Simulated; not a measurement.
Results of a calculation; reference values are marked as such.
All-electron atom: Mo V in [Ar] 3d10 4s1 4p6 4d2 4f1 (not the ground configuration). Level of theory: Dirac Kohn-Sham, PBEsol, spin-unpolarised, spherical densities, finite nucleus; open shells fill j = l - 1/2 first; Fermi nuclear charge, rms radius 4.4091 fm (a radial shooting solver on a logarithmic mesh with Libxc functionals).

Spin-orbit splittings of the eigenvalues, e(l+1/2) - e(l-1/2), with zeta = 2 splitting/(2l+1) and mean radii in bohr:

shell  occ.  splitting (eV)  zeta (eV)  <r> j=l-1/2  <r> j=l+1/2
2p        6           106.5      70.98       0.1308       0.1354
3p        6           17.58      11.72       0.4230       0.4335
3d       10           3.337      1.335       0.4122       0.4156
4p        6           2.813      1.875        1.154        1.179
4d        2          0.3655     0.1462        1.445        1.454
4f        1        0.006957   0.001988        2.666        2.667

Run time: the calculation behind this needed 0.1 s of wall time on one thread (processor not recorded).
